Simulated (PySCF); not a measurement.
Species: C3H16OSi4.
Cartesian coordinates in Å at the PBE0-D3(BJ)/def2-SVP level; atoms count from 1:
```
atom  x, y, z in Å
C1     2.630    1.126   -0.934
C2     2.135    0.062    0.030
C3     2.485   -1.343   -0.416
O4     0.723    0.131    0.153
Si5   -0.139    1.169    1.138
Si6   -2.271    0.212    1.047
Si7   -1.820   -2.058    0.667
Si8   -3.437    1.088   -0.787
H9     2.177    0.975   -1.926
H10    2.363    2.135   -0.585
H11    3.725    1.082   -1.039
H12    2.592    0.242    1.025
H13    3.574   -1.467   -0.510
H14    2.107   -2.080    0.307
H15    2.022   -1.553   -1.393
H16    0.444    1.168    2.521
H17   -0.097    2.582    0.638
H18   -3.040    0.421    2.316
H19   -1.309   -2.227   -0.726
H20   -0.797   -2.561    1.634
H21   -3.062   -2.879    0.823
H22   -4.737    0.377   -0.995
H23   -3.712    2.546   -0.596
H24   -2.593    0.913   -2.009
```

The calculation used TDDFT CAM-B3LYP/def2-SVPD, vertical, gas phase, core orbitals frozen in the response in PySCF 2.14.0, density-fitted response routines.

Transition dipole moments from the ground state, in atomic units and in the frame of the coordinates above (overall signs are arbitrary), for the states with f of 0.002 or more among the lowest 8:

```json
{"state": "S1", "E (eV)": "6.278", "μx": "0.405", "μy": "0.380", "μz": "0.127"}
{"state": "S3", "E (eV)": "6.646", "μx": "-0.050", "μy": "0.299", "μz": "-0.078"}
{"state": "S4", "E (eV)": "6.897", "μx": "0.243", "μy": "-0.115", "μz": "-0.056"}
{"state": "S5", "E (eV)": "6.906", "μx": "0.039", "μy": "0.116", "μz": "-0.141"}
{"state": "S6", "E (eV)": "7.096", "μx": "0.065", "μy": "-1.001", "μz": "0.053"}
{"state": "S7", "E (eV)": "7.169", "μx": "0.901", "μy": "-0.216", "μz": "0.514"}
{"state": "S8", "E (eV)": "7.189", "μx": "0.518", "μy": "0.262", "μz": "0.181"}
```

(1) What oscillator strength does each state have?

(2) Which bond between heavy atoms lies closest to the direction of the S7 transition dipole?

(3) What angle do the transition dipoles of S4 and S8 make?

(4) How is the summed strength of these states shared among x, y and z?

(5) What peak molar absorption coefficient would the strongest computed level give as a lone Gaussian band 0.3 eV wide at half height?

Results:

(1) f = (2/3) ΔE |μ|² with ΔE in hartree (27.2114 eV).

| state | \|μ\|² (au) | \|μ\| (D) | f |
| --- | --- | --- | --- |
| S1 | 0.325 | 1.45 | 0.050 |
| S3 | 0.098 | 0.80 | 0.016 |
| S4 | 0.076 | 0.70 | 0.013 |
| S5 | 0.035 | 0.48 | 0.006 |
| S6 | 1.009 | 2.55 | 0.175 |
| S7 | 1.122 | 2.69 | 0.197 |
| S8 | 0.370 | 1.55 | 0.065 |

(2) Si6–Si8, at 28° from it; next C2–O4 at 36°.

(3) |cos θ| = |μa·μb| / (|μa| |μb|) = 0.51, so θ ≈ 59° (taken between 0 and 90°, since the signs are arbitrary).

(4) (2/3) Σ ΔE μα² gives 0.227 for x, 0.236 for y and 0.060 for z, 0.522 in all.

(5) ε(max) = 2.175×10⁸ f / FWHM, with the width in cm⁻¹. S7: 2.175×10⁸ × 0.1972 / 2420 ≈ 18000 L mol⁻¹ cm⁻¹.

All these states lie below the vertical ionisation energy of 9.43 eV (ΔSCF).

Time: 14 min of wall time (grids of density and orbitals included). Hardware: an x86-64 server with one thread, on a shared host.

One conformer stands for the species.

Without π bonds the low states may be Rydberg-like; a valence basis with one diffuse set may place them up to an eV too high.
